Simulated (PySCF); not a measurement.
## Input and output

[Hf(OCH3)2]2+ (singlet). PySCF 2.14.0, RKS BLYP, Hf def2-SVP with ECP60, O def2-SVP, C def2-SVP, H def2-SVP; non-relativistic Hamiltonian with scalar-relativistic core potentials where named; density fitting; no spin-orbit coupling. Purpose: level BLYP.

```python
mol = gto.M(atom='''
Hf    -0.00000    -0.00000    -0.41847
O      1.45187     0.00942     0.66854
C      2.41686     0.01099     1.74463
H      3.39566    -0.22916     1.30855
H      2.42126     1.01585     2.18968
H      2.11179    -0.74304     2.48283
O     -1.45187    -0.00942     0.66854
C     -2.41686    -0.01099     1.74463
H     -3.39566     0.22916     1.30855
H     -2.42126    -1.01585     2.18968
H     -2.11179     0.74304     2.48283''',
    basis={'Hf': 'def2-SVP', 'O': 'def2-SVP', 'C': 'def2-SVP', 'H': 'def2-SVP'},
    ecp={'Hf': 'def2-SVP'},
    charge=2, spin=0)
mf = dft.RKS(mol, xc='BLYP')
mf.grids.atom_grid = (75, 302)
mf = mf.density_fit()  # fitting sets: Hf def2-universal-JKFIT, O def2-universal-JKFIT, C def2-universal-JKFIT, H def2-universal-JKFIT
mf.conv_tol = 1e-08; mf.max_cycle = 55
mf.kernel(dm0)  # dm0: converged density of the relaxed state
mf.nuc_grad_method().kernel()
```

Run from Python with OMP_NUM_THREADS=2; the lines above give its settings. Where DIIS fails, smearing, a level shift and second-order steps follow.
It took 13 s on 2 threads of Arm Neoverse V2, with other jobs on the host, from an already converged density.

**Question.** Where do the frontier levels lie, over both spins?

**Answer.** HOMO -16.85 eV, LUMO -14.70 eV. 

**Question.** What are the Mulliken charges and spins?

**Answer.** 
```
atom  charge (e)  spin (e)
 Hf1       1.579     0.000
  O2      -0.301     0.000
  C3       0.162     0.000
  H4       0.120     0.000
  H5       0.117     0.000
  H6       0.114     0.000
  O7      -0.301     0.000
  C8       0.162     0.000
  H9       0.120     0.000
 H10       0.117     0.000
 H11       0.114     0.000
```

**Question.** What forces act on the atoms (eV/Å)?

**Answer.** 
```
Hf   0.00  0.00 -1.46
O    0.49  0.01  0.17
C    0.25 -0.02  0.30
H    0.26 -0.06 -0.10
H    0.02  0.26  0.14
H   -0.06 -0.18  0.22
O   -0.49 -0.01  0.17
C   -0.25  0.02  0.30
H   -0.26  0.06 -0.10
H   -0.02 -0.26  0.14
H    0.06  0.18  0.22
```
Forces carry noise of the integration grid, about 0.01 to 0.03 eV/Å.

The geometry was relaxed with PBE0 (Hf def2-SVP with ECP60, O def2-SVP, C def2-SVP, H def2-SVP).
